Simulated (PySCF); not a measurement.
**Substituent effects on chemical shifts**

Parent skeleton `[CH3:1][SiH:2]([OH:3])[SiH2:4][SH:5]`; one hydrogen on atom 1 is replaced by X. Hydrogens on one atom are averaged.

Theoretical values (PySCF 2.14.0 with density-fitted response routines): PBE0/pcSseg-1 with gauge-including orbitals, structure optimised with GFN2-xTB. Non-relativistic Hamiltonian, single conformer, averaged over atoms made equivalent by symmetry, fast rotation or ring inversion, no solvent model.

Shifts are taken against calculated references (same method and geometry level): ¹³C (σref 186.93), ²⁹Si (σref 349.16), ¹H (σref 31.72) against TMS; ¹⁷O (σref 336.08) against H2O; ³³S (σref 503.73) vs CS2.

Known members:
```json
{"X": "CH2OH", "C1": "22.1", "Si2": "-6.7", "O3": "5.0", "Si4": "-66.7", "S5": "-311.1", "H(C1)": "0.94", "H(Si2)": "5.69", "H(Si4)": "4.63", "H(S5)": "-0.04"}
{"X": "cBu", "C1": "32.0", "Si2": "-4.8", "O3": "13.3", "Si4": "-65.7", "S5": "-291.9", "H(C1)": "1.02", "H(Si2)": "5.64", "H(Si4)": "4.90", "H(S5)": "-0.21"}
```

Four more derivatives gave (δ, ppm):
| compound | C1 | Si2 | O3 | Si4 | S5 | H(C1) | H(Si2) | H(Si4) | H(S5) |
| --- | --- | --- | --- | --- | --- | --- | --- | --- | --- |
| 1 | 22.8 | -4.7 | 25.3 | -57.7 | -306.2 | 2.54 | 5.31 | 4.95 | -0.19 |
| 2 | 59.6 | -13.7 | 0.3 | -68.8 | -315.5 | 3.61 | 5.39 | 4.59 | 0.05 |
| 3 | 29.1 | -15.4 | 7.3 | -66.4 | -298.6 | 1.91 | 5.26 | 4.94 | -0.25 |
| 4 | 63.1 | -12.2 | 3.2 | -67.9 | -311.0 | 3.15 | 5.46 | 4.61 | 0.01 |

**Question.** Their substituents are 2-furyl, OSiH3, OiPr, vinyl. Which is which?

**Answer.** 1: X = 2-furyl (O[Si@@H](Cc1ccco1)[SiH2]S); 2: X = OSiH3 (O[Si@@H](CO[SiH3])[SiH2]S); 3: X = vinyl (C=CC[Si@@H](O)[SiH2]S); 4: X = OiPr (CC(C)OC[Si@H](O)[SiH2]S).

Experimental scales use liquid or dissolved standards, which lie at an offset from isolated H2O (liquid H2O: subtract about 36 ppm).

Cost: 6 timed runs behind this (PBE0/pcSseg-1 NMR shielding; inputs of 17 to 23 atoms) took 50 s to 1.9 min of wall time each (median 84 s), on one thread of Arm Neoverse N1 or Arm Neoverse V1. The hosts were shared with other jobs, which can slow a run.
